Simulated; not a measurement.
Start from `C[O][GaH][O]C` and change one atom or group to get `C[O][GaH][OH]`.

PBE0-D4/def2-TZVP geometries, multiplicity 1. Each molecule was computed in one conformer, which needn't be the lowest.

Scalar relativity is left out up to krypton.

```csv
property,`C[O][GaH][O]C`
zero-point energy (PBE0-D4/def2-TZVP) / kJ/mol,237.0
LUMO energy (PBE/def2-TZVPP) / eV,-1.33
HOMO–LUMO gap (PBE0/def2-TZVPP) / eV,7.08
LUMO energy (PBE0/def2-TZVPP) / eV,-0.56
HOMO energy (B3LYP/def2-TZVPP) / eV,-7.40
LUMO energy (ωB97M-V/def2-TZVPP) / eV,1.08
```

Question: Give the same properties after the change, and the shifts. (Best estimate.)

Answer: The calculation gave: 
```csv
property,`C[O][GaH][OH]`,shift
zero-point energy (PBE0-D4/def2-TZVP) / kJ/mol,163.4,-73.6
LUMO energy (PBE/def2-TZVPP) / eV,-1.30,0.03
HOMO–LUMO gap (PBE0/def2-TZVPP) / eV,7.24,0.16
LUMO energy (PBE0/def2-TZVPP) / eV,-0.53,0.03
HOMO energy (B3LYP/def2-TZVPP) / eV,-7.55,-0.15
LUMO energy (ωB97M-V/def2-TZVPP) / eV,1.12,0.04
```

The zero-point energy changes by -73.6 kJ/mol with -9 modes.

B3LYP here is the variant with VWN-RPA as its local correlation; programs differ in this.

Positive LUMOs are unbound, so they and the gaps depend on the basis.

Wall times of runs on species here (9 to 12 atoms): PBE0-D4/def2-TZVPP single point (2 runs), 3 to 3.8 s each on 2 to 4 threads; PBE0-D4/def2-TZVP vibrational analysis (2 runs), 2.4 to 3.3 min each on 2 to 4 threads, plus one NVIDIA H100 GPU for one of the runs. They ran on AMD EPYC 7R13 or Arm Neoverse V2. The hosts and some GPUs were shared, so the times are rough. The program was a development build.
